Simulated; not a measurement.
Input (r2SCAN/def2-TZVPD):

Input:
```yaml
crystal:
  periodic: [false, false, false]
  atoms:
    - {symbol: Ge, position_ang: [-0.00117794, -0.00066181, 0.04572453]}
    - {symbol: H, position_ang: [-0.00593603, -1.32670919, -0.75158690]}
    - {symbol: H, position_ang: [0.04363002, 1.34788725, -0.71159804]}
basis:
  gaussian:
    orbitals: def2-TZVPD
hamiltonian:
  xc: {name: r2SCAN}
total_charge: -1
magnetization: {spin_polarized: true, initial_magnetization: 1}
```

Output:

```
WARN dft: RAYON_NUM_THREADS=1 ignored (pool sized by the plan → 1); use --threads N
Functional definition: r2SCAN
integrals: 0.01 GiB planned
475 factors; their error is unknown
mean field: 0.19 GiB planned
mean field evaluation 1: about -56548.6390 eV, gradient 1.9e1 eV
mean field evaluation 2: about -56548.3637 eV, gradient 2.6e1 eV
mean field evaluation 4: about -56549.3474 eV, gradient 2.8e-1 eV
mean field evaluation 8: about -56549.3453 eV, gradient 6.6e-3 eV
mean field evaluation 16: about -56549.3453 eV, gradient 3.2e-5 eV
mean field -56549.34533490 eV, -2078.1501105346 hartree, gradient 3.2e-5 eV, S^2 0.758149; 0 other end points of the search recorded, 0 dependent functions left out
reference -56549.34534660 eV, -2078.1501109645 hartree; 18, 17 occupied and 54, 55 virtual orbitals, 475 factors
Total energy: -56549.34534660 eV, -2078.1501109645 hartree
```
